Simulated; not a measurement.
Reactions of B2FH5OSi, SMILES `OBB(F)[SiH3]`.

Gas-phase electronic energies from the program, PBE0-D4/def2-TZVP geometries. CBS: MP2 limit from def2 TZ/QZ plus the TZ coupled-cluster correction, frozen cores. This one scheme is used for every species, atoms too. Open shells (•) are unrestricted, without spin–orbit coupling. Spin–orbit coupling would lower the free atoms: a little for B, F, O, Si. One conformer a species, not always the lowest.

**Question.** Order these by ΔE at CCSD(T)/CBS, lowest first. (Best estimate.)
A. `OBB(F)[SiH3]` + H₂O → `OBB(O)F` + SiH₄
B. `OBB(F)[SiH3]` + H–F → `FB(F)[SiH3]` + `BO`
C. `OBB(F)[SiH3]` → 2 B• + F• + 5 H• + O• + Si•
D. `OBB(F)[SiH3]` + NH₃ → `NB(F)[SiH3]` + `BO`
E. `OBB(F)[SiH3]` + `C[SiH3]` → `C[SiH2]BO` + `FB[SiH3]`
F. `OBB(F)[SiH3]` + HCl → `OBCl` + `FB[SiH3]`
G. `OBB(F)[SiH3]` + CH₄ → `CB(F)[SiH3]` + `BO`
H. `OBB(F)[SiH3]` + `CC(=N)S` → `CC(=N)SBO` + `FB[SiH3]`

**Answer.** B (-2.00 eV), A (-1.88 eV), D (-1.77 eV), F (-1.34 eV), H (-1.03 eV), G (-0.42 eV), E (-0.05 eV), C (+37.32 eV).

Largest T1 diagnostic: 0.015, for `OBB(F)[SiH3]`.

Wall times of runs on species here (2 to 12 atoms): PBE0-D4/def2-TZVP relaxation (18 runs), 0.65 to 38 s each; PBE0-D4/def2-TZVP vibrational analysis (16 runs), 0.8 s to 2.9 min each. They ran on 2 to 4 threads of various AMD EPYC, Arm Neoverse and Intel Xeon processors (where recorded). Some hosts were shared with other jobs. The program was a development build.
